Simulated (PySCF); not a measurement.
Compound: CH8O2PSi3 (doublet state).
Numbering: `[O:1]=[CH:2][O:3][SiH:4][P:5]([SiH3:6])[SiH3:7]` (hydrogens: H8 on C2; H9 on Si4; H10, H11, H12 on Si6; H13, H14, H15 on Si7)

Structure used (GFN2-xTB), in Å, numbered top down from 1:
```
atom  x, y, z in Å
O1     1.9007    1.5297   -0.6958
C2     2.7430    0.8856   -0.1255
O3     2.5841   -0.2630    0.4535
Si4    1.1754   -1.1861    0.5862
P5    -0.5617    0.1627    0.7691
Si6   -2.2141   -1.3284    0.7403
Si7   -0.7276    1.2637   -1.1902
H8     3.7882    1.2367   -0.0401
H9     1.5455   -1.7652    1.8837
H10   -1.9034   -2.2996    1.7872
H11   -2.3356   -2.0192   -0.5442
H12   -3.4454   -0.6025    1.0413
H13    0.0048    0.5676   -2.2420
H14   -0.3939    2.6540   -0.9347
H15   -2.1643    1.1719   -1.5107
```

The hyperfine couplings belong to this conformer and change with its torsions.

The calculation used UKS B3LYP, pcH-1 on C H O P Si, non-relativistic, mean-field spin-orbit, GIAO in PySCF. Geometry: GFN2-xTB, one conformer, isolated molecule. Couplings are sensitive to structure, and on GFN2-xTB geometries they can be far from those on DFT ones, by a factor of two or more for some ions and for spin on atoms past the first row. The SCF solution wasn't tested for stability.

(1) Predict the first-order ENDOR lines of H9, H10 (×6) and P5 under fast tumbling at B = 337.7 mT (X band).

(2) Which pairs are centred on the nuclear Larmor frequency, and which on half the coupling?

(3) At what field would the lower line of H9 fall to zero frequency?

Results:

(1) ν± = |νn ± a/2|, one line for each electron-spin manifold; νn = |g_N| × 7.62259 MHz/T × B.

```tsv
nuclei	isotope	g_N	νn (MHz)	a_iso (MHz)	lower line (MHz)	upper line (MHz)
H9	1H	5.5857	14.38	118.97	45.11	73.87
H10 (×6)	1H	5.5857	14.38	1.28	13.74	15.02
P5	31P	2.2632	5.83	-5.47	3.09	8.56
```

(2) Centred on νn, since |a| < 2νn: H10 (×6) and P5. Centred on |a|/2 and split by 2νn: H9.

(3) Where νn = |a|/2, that is B = 59.49 MHz/(5.5857 × 7.62259 MHz/T) = 1400 mT, as far as first order holds there.

Class means assume fast exchange of nuclei equivalent by connectivity; if that motion is slow, each nucleus keeps its own coupling. The six 1H nuclei of mean +1.3 MHz run from -1.0 to 5.4 MHz in the frozen geometry.

The run took 4.3 min of wall time (with the writing of density and orbital grids) on Intel Xeon at 2.50 GHz, one thread, shared host with 64 logical CPUs at a one-minute load of 60, and the process peaked at 1.1 GiB of memory.
